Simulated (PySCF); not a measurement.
Spectrum to structure. The calculation used TDDFT CAM-B3LYP/def2-SVPD, vertical, gas phase, core orbitals frozen in the response in PySCF 2.14.0, density-fitted response routines. Geometries: GFN2-xTB, one conformer each.

```json
{"state": "S1", "E (eV)": "6.28", "f": "0.084", "main configurations (H = HOMO, L = LUMO)": "H→L (96%)"}
{"state": "S2", "E (eV)": "7.25", "f": "0.0008", "main configurations (H = HOMO, L = LUMO)": "H-1→L (95%)"}
{"state": "S3", "E (eV)": "7.35", "f": "0.076", "main configurations (H = HOMO, L = LUMO)": "H→L+1 (74%), H→L+3 (24%)"}
{"state": "S4", "E (eV)": "7.74", "f": "0.017", "main configurations (H = HOMO, L = LUMO)": "H→L+3 (48%), H→L+5 (27%), H→L+1 (16%)"}
{"state": "S5", "E (eV)": "7.90", "f": "0.0000", "main configurations (H = HOMO, L = LUMO)": "H→L+2 (94%)"}
{"state": "S6", "E (eV)": "8.07", "f": "0.042", "main configurations (H = HOMO, L = LUMO)": "H-2→L (97%)"}
{"state": "S7", "E (eV)": "8.25", "f": "0.0000", "main configurations (H = HOMO, L = LUMO)": "H-4→L (94%)"}
{"state": "S8", "E (eV)": "8.39", "f": "0.0018", "main configurations (H = HOMO, L = LUMO)": "H→L+5 (64%), H→L+3 (24%)"}
```

Triplets computed (Tamm–Dancoff): 3.84, 6.82, 7.24 eV.

Orbital energies (eV): HOMO-3 -11.26, HOMO-2 -10.77, HOMO-1 -10.45, HOMO -8.80, LUMO 0.67, LUMO+1 1.43, LUMO+2 1.93.

**Question.** Which candidate is it? All have the formula C6H6F2.
A. `FC1=CC[C@H](F)C=C1`
B. `FCC#C/C=C\CF`
C. `FC1=C(F)CCC=C1`
D. `F[C@]12C=C[C@](F)(C1)C2`
E. `C=C/C(F)=C(\F)C=C`

**Answer.** D. Its S1, at 6.28 eV, is the highest among the candidates; the nearest of the others has S1 at 5.51 eV. S1 is HOMO→LUMO (96%). Löwdin shares by element: HOMO carbon 78% or more (atoms not listed hold the other 22%); LUMO carbon 64% or more, hydrogen 12% or more (atoms not listed hold the other 24%). At the same level the other candidates give, for their lowest levels:
- `C=C/C(F)=C(\F)C=C`: 4.75 eV (f 1.009); 6.27 eV (f 0.009); 6.50 eV (f 0.000); 6.55 eV (f 0.000); 7.07 eV (f 0.000); T1 2.43 eV; HOMO -7.68, LUMO -0.82 eV
- `FCC#C/C=C\CF`: 5.51 eV (f 0.114); 5.60 eV (f 0.197); 5.76 eV (f 0.000); 6.82 eV (f 0.002); 7.23 eV (f 0.372); T1 3.44 eV; HOMO -8.49, LUMO -0.12 eV
- `FC1=C(F)CCC=C1`: 4.87 eV (f 0.121); 5.96 eV (f 0.012); 6.27 eV (f 0.012); 6.96 eV (f 0.005); 7.28 eV (f 0.021); T1 2.91 eV; HOMO -7.71, LUMO 0.12 eV
- `FC1=CC[C@H](F)C=C1`: 4.92 eV (f 0.138); 6.63 eV (f 0.006); 6.76 eV (f 0.010); 7.10 eV (f 0.029); 7.21 eV (f 0.006); T1 2.92 eV; HOMO -8.16, LUMO -0.35 eV

Cost: 5 timed runs behind this (TDDFT CAM-B3LYP/def2-SVPD; inputs of 14 atoms) needed 42 to 89 s of wall time each (median 80 s), on one thread of Arm Neoverse N1 or Arm Neoverse V2. The hosts were shared, so the times are rough.
